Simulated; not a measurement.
Reactions of CH$_{7}$BSn, SMILES `B[CH2][SnH3]`.

Gas-phase electronic energies from the program, PBE0-D4/def2-TZVP geometries. CBS: MP2 limit from def2 TZ/QZ plus the TZ coupled-cluster correction, frozen cores. DFT in def2-TZVPP. Elements past krypton have def2 core potentials. For Sn outer-core shells are correlated without core-valence functions, which leaves a few kJ/mol of doubt a bond. Each species was taken in one conformer, which may not be the lowest.

```
                                                                 reaction  CCSD(T)/CBS(def2) (eV)
            `B[CH2][SnH3]` + `C[SiH](F)P` → `BP[SiH](C)F` + `[CH3][SnH3]`                   -0.10
                                      `B[CH2][SnH3]` → `[BH2][SnH2][CH3]`                    0.50
`B[CH2][SnH3]` + `C[SiH](F)[SiH2]N` → `B[SiH](F)[SiH2]N` + `C[CH2][SnH3]`                    1.20
            `B[CH2][SnH3]` + `BB([SiH3])S` → `B[B]([SiH3])[SnH3]` + `BCS`                       ?
```

(1) Fill in the missing values. (Estimate.)

Largest T1 diagnostic: 0.016, for `B[B]([SiH3])[SnH3]`.

Results:

(1) Computed: `B[CH2][SnH3]` + `BB([SiH3])S` → `B[B]([SiH3])[SnH3]` + `BCS`: +1.47 eV.

Wall times of runs on species here (8 to 13 atoms): PBE0-D4/def2-TZVPP single point (11 runs), 0.95 to 4.6 s each; PBE0-D4/def2-TZVP vibrational analysis (10 runs), 30 s to 4 min each. They ran on 2 to 4 threads of Arm Neoverse V1 or Arm Neoverse V2 (where recorded). Some hosts were shared, and the program was a development build.
